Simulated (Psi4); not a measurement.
Cl2Co (SMILES [Cl][Co][Cl]), quartet, at a GFN2-xTB geometry (such geometries of metal compounds can be far from the true shape).

Input for Psi4:
```
memory 2 GB

molecule {
0 4
Co    0.00000000    0.00000000    0.00000000
Cl   -0.00000000   -0.00000000   -1.94700374
Cl    0.00000000    0.00000000    1.94700374
}

set {
  basis 6-31g
  reference uhf
}

energy('scf')
print_variables()
```

Problem. Predict the number of basis functions from HF/6-31G run with Psi4.

Solution. 55

Problem. What <S^2> does HF/6-31G give?

Solution. 3.760

Problem. What total energy does HF/6-31G give?

Solution. -2300.2293 Eh

Problem. What dipole moment does HF/6-31G give?

Solution. 0.00 D

Problem. What nuclear repulsion energy does HF/6-31G give?

Solution. 288.7775 Eh

These values belong to the state on which the SCF converged, which isn't shown to be the lowest.
